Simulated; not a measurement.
C10H10Cl2MoN⁺, that is MoCpCl2(py) with one electron fewer. Charge 1, multiplicity 3. Geometry r2SCAN-D4/def2-SVP; atoms count from 1.

```xyz
24

Mo   -0.389    0.305    1.364
C     1.548   -0.909    1.317
C     1.065   -1.036    2.654
C     1.083    0.250    3.265
C     1.590    1.176    2.310
C     1.876    0.471    1.103
H     1.666   -1.718    0.593
H     0.703   -1.955    3.116
H     0.752    0.487    4.278
H     1.702    2.251    2.462
H     2.288    0.898    0.186
Cl   -1.090    2.480    1.288
Cl   -1.981   -1.254    1.878
N    -0.808    0.070   -0.766
C    -1.176   -1.131   -1.275
C    -1.335   -1.340   -2.640
C    -1.107   -0.283   -3.524
C    -0.726    0.954   -3.000
C    -0.586    1.095   -1.625
H    -1.361   -1.932   -0.557
H    -1.640   -2.327   -2.996
H    -1.228   -0.421   -4.602
H    -0.541    1.815   -3.646
H    -0.305    2.053   -1.183
```

In the def2 sets Mo takes a core potential; there is no spin–orbit coupling. Single mean-field runs in def2-TZVP are fitted with def2-universal-jkfit.

(1) Estimate the Mulliken populations from the PBE0/def2-TZVP orbitals of the program.

(2) Where does the spin sit?

(3) And the Mayer bond orders between heavy atoms (over 0.3)?

Results:

(1) 
```
atom  charge (e)  spin (α − β)  d electrons
 Mo1        0.61          1.96         4.21
  C2       -0.11         -0.01            –
  C3       -0.09         -0.05            –
  C4       -0.09          0.05            –
  C5       -0.09         -0.05            –
  C6       -0.11         -0.01            –
  H7        0.19          0.00            –
  H8        0.20          0.00            –
  H9        0.19          0.00            –
 H10        0.20          0.00            –
 H11        0.19          0.00            –
Cl12       -0.26          0.04            –
Cl13       -0.26          0.04            –
 N14       -0.17         -0.06            –
 C15        0.01          0.03            –
 C16       -0.11         -0.02            –
 C17       -0.09          0.04            –
 C18       -0.11         -0.02            –
 C19        0.01          0.03            –
 H20        0.18          0.00            –
 H21        0.18          0.00            –
 H22        0.18          0.00            –
 H23        0.18          0.00            –
 H24        0.18          0.00            –
```
Mulliken values depend strongly on the basis.

(2) Summed by element: Mo 1.96, C 0.00, H 0.01, Cl 0.09, N -0.06, of 2 unpaired in all. Largest on single atoms: Mo1 1.96, N14 -0.06, C3 -0.05.

(3) Mo1–C2 0.47 (2.29 Å); Mo1–C3 0.40 (2.36 Å); Mo1–C4 0.41 (2.40 Å); Mo1–C5 0.40 (2.36 Å); Mo1–C6 0.47 (2.29 Å); Mo1–Cl12 1.20 (2.29 Å); Mo1–Cl13 1.20 (2.29 Å); Mo1–N14 0.58 (2.18 Å); C2–C3 1.22 (1.43 Å); C2–C6 1.14 (1.43 Å); C3–C4 1.24 (1.42 Å); C4–C5 1.24 (1.42 Å); C5–C6 1.22 (1.43 Å); N14–C15 1.29 (1.36 Å); N14–C19 1.29 (1.36 Å); C15–C16 1.48 (1.39 Å); C16–C17 1.43 (1.40 Å); C17–C18 1.43 (1.40 Å); C18–C19 1.48 (1.39 Å).
